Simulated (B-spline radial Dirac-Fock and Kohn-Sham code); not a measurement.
Relativistic shifts of the levels of Np⁷³⁺

System: the Np⁷³⁺ ion, configuration [Ar] 3d2.

Both columns are ΔSCF binding energies of the configuration average from a radial B-spline solver: non-relativistic Hartree-Fock with a point nucleus, and Dirac-Fock with a finite nucleus and the Coulomb interaction alone, averaged over the two j levels with weights 2j+1.

| shell | Hartree-Fock (eV) | Dirac-Fock (eV) | shift (eV) | shift (%) |
| --- | --- | --- | --- | --- |
| 1s | 109310.8 | 125593.4 | +16282.64 | +14.90 |
| 2s | 23840.0 | 28509.2 | +4669.22 | +19.59 |
| 2p | 23286.4 | 24997.3 | +1710.91 | +7.35 |
| 3s | 9630.9 | 11039.4 | +1408.58 | +14.63 |
| 3p | 9386.1 | 10003.3 | +617.18 | +6.58 |
| 3d | 9049.8 | 9138.9 | +89.15 | +0.99 |

Relativity binds 1s, 2s, 2p, 3s, 3p, 3d more strongly, among those listed most of all 2s in relative terms.

Values without a named source are computed, but for edge energies of neutral atoms, which are taken from tables.
